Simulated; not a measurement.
Basis sets compared for Rh(trop)3 (C21H15O6Rh). Total charge 0; singlet. Geometry r2SCAN-D4/def2-SVP. The program on 2 threads of AMD EPYC 7R13 on a shared host and a share (18 GiB) of an NVIDIA H100 80GB HBM3; times are rough, and most runs start from earlier orbitals.

Cartesian coordinates in Å:
```
Rh -0.0016 0.0037 0.0008
O -1.5511 -1.2688 0.0034
C -2.1951 -1.2892 1.1211
C -3.3128 -2.1484 1.2243
C -4.1792 -2.3874 2.2877
C -4.1935 -1.8352 3.5727
C -3.3048 -0.8855 4.0871
C -2.2154 -0.2642 3.4821
C -1.6838 -0.3992 2.1793
O -0.6549 0.3153 1.8706
H -3.4953 -2.7031 0.2978
H -4.9672 -3.1197 2.0791
H -4.9828 -2.1826 4.2462
H -3.4873 -0.5799 5.1235
H -1.6544 0.4573 4.0854
O 0.5072 -0.3038 -1.9140
C -0.1317 0.4522 -2.7414
C 0.1657 0.3253 -4.1175
C -0.3614 0.9845 -5.2248
C -1.3461 1.9755 -5.2923
C -2.0404 2.5418 -4.2183
C -1.9391 2.2813 -2.8543
C -1.1127 1.3783 -2.1471
O -1.2149 1.3473 -0.8615
H 0.9400 -0.4260 -4.3060
H 0.0645 0.6751 -6.1860
H -1.5997 2.3468 -6.2898
H -2.7780 3.3077 -4.4834
H -2.5914 2.8547 -2.1871
O 1.3202 -1.2933 0.7690
C 2.4832 -0.7755 0.9783
C 3.4858 -1.6046 1.5312
C 4.8136 -1.3338 1.8507
C 5.5428 -0.1477 1.7176
C 5.0760 1.0714 1.2155
C 3.8147 1.4137 0.7352
C 2.6351 0.6445 0.6126
O 1.5845 1.2228 0.1370
H 3.1234 -2.6200 1.7238
H 5.3649 -2.1831 2.2698
H 6.5879 -0.1765 2.0403
H 5.8095 1.8853 1.1933
H 3.6756 2.4431 0.3882
```

In the def2 sets Rh takes a core potential; there is no spin–orbit coupling. Single mean-field runs in def2-SVP, def2-TZVP are fitted with def2-universal-jkfit. The restricted singlet is unstable towards broken spin symmetry in Hartree–Fock (as tested in another run); at PBE-D4/def2-TZVP, PBE0-D4/def2-SVP, PBE0-D4/def2-TZVP this wasn't settled.

Binding counts from free atoms (Rh quartet, O triplet, C triplet, H doublet) in the same basis, without a counterpoise term.

| level | functions | energy (Eh) | HOMO (eV) | LUMO (eV) | binding per atom (eV) | wall time |
| --- | --- | --- | --- | --- | --- | --- |
| PBE-D4/def2-SVP | 484 | -1368.9405 | -4.65 | -2.49 | 5.52 | 5.5 s |
| PBE0-D4/def2-SVP | 484 | -1368.8975 | -5.80 | -1.74 | 5.33 | 5.5 s |

Problem. Estimate the rows for PBE-D4/def2-TZVP, PBE0-D4/def2-TZVP (with forces).

Solution. 
```tsv
level	functions	energy (Eh)	HOMO (eV)	LUMO (eV)	binding per atom (eV)	wall time
PBE-D4/def2-TZVP	967	-1370.3393	-4.67	-2.58	5.42	13 s
PBE0-D4/def2-TZVP (with forces)	967	-1370.2926	-5.80	-1.79	5.24	13 s
```
